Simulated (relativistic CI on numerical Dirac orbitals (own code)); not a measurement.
Fm23+: sensitivity of the levels to the model

Base calculation: Dirac-Coulomb-Breit CI, orbitals from a KLI potential per configuration, QED by a radiative potential, unscaled Slater integrals.

Configuration list (outside the closed core [Kr] 4d10 4f14): 5s²5p⁶5d⁹, 5s²5p⁶5d⁸5f, 5s²5p⁵5d¹⁰, 5s²5p⁶5d⁸6s, 5s²5p⁶5d⁸5g, 5s5p⁶5d¹⁰, 5s²5p⁵5d⁹5f, 5s²5p⁶5d⁸6p, 5s²5p⁶5d⁷5f6s, 5s²5p⁶5d⁷6s6p, 5s²5p⁶5d⁸6d, 5s²5p⁵5d⁹5g, 5s5p⁶5d⁹5f, 5s²5p⁵5d⁹6s, 5s²5p⁶5d⁷6s², 5s²5p⁶5d⁶5f6s², 5s²5p⁶5d⁶5g6s², 5s²5p⁵5d⁷5f6s². Double excitations out of closed p, d and f shells are left out; levels of such configurations are missing from the list, as are those of other unlisted configurations, and high levels can miss mixing partners.

Variants: (1) P86 correlation estimate. Shifts of the energy above 5s²5p⁶5d⁹ ²D5/2, in cm⁻¹, for the lowest level and the first level of each name with at least 55 % of one term (blank where a level changes its place among those of its configuration and J or its character, or is not in the variant):

| Level | Base | Δ(1) |
| --- | --- | --- |
| 5s²5p⁶5d⁹ ²D5/2 | 0 | 0 |
| 5s²5p⁶5d⁹ ²D3/2 | 138806 | -2 |
| 5s²5p⁵5d¹⁰ ²P°3/2 | 1129400 | +1180 |
| 5s²5p⁶5d⁸6s ⁴F9/2 | 1147145 | +8753 |
| 5s²5p⁶5d⁸6s ²F7/2 | 1161756 | +8752 |
| 5s²5p⁶5d⁸5f ⁴I°15/2 | 1200035 | +1926 |
| 5s²5p⁶5d⁸5f ⁴H°13/2 | 1210697 | +1925 |
| 5s²5p⁶5d⁸6s ⁴F7/2 | 1284604 | +8753 |
| 5s²5p⁶5d⁸6s ⁴F5/2 | 1286495 | +8753 |
| 5s²5p⁶5d⁸5f ⁴F°3/2 | 1290470 | +1923 |
| 5s²5p⁶5d⁸6s ⁴P3/2 | 1304593 | +8755 |
| 5s²5p⁶5d⁸5f ⁴I°11/2 | 1316049 | +1925 |
| 5s²5p⁶5d⁸6s ²P3/2 | 1317021 | +8754 |
| 5s²5p⁶5d⁸6s ²G9/2 | 1318520 | +8754 |
| 5s²5p⁶5d⁸6s ²G7/2 | 1321618 | +8754 |
| 5s²5p⁶5d⁸6s ²P1/2 | 1323196 | +8754 |
| 5s²5p⁶5d⁸5f ²K°13/2 | 1329661 | +1926 |

At this charge energies of transitions that change n are usually good to better than 1 %, and those within a shell (Δn = 0) to a few per cent.

Ionisation energy from the two ground configurations alone: base 647.217 eV; P86 correlation estimate 649.225 eV. The NIST ASD value (theoretical) is 647 eV.

LS names give the leading component of a level, which can be under half, so a name can repeat, a term be missing and a line seem to break the LS rules.

Time and hardware: two timed runs behind this took 2.1 s of wall time each, on one thread of Intel Xeon 6975P-C (Granite Rapids). The hosts were shared, so the times are rough.
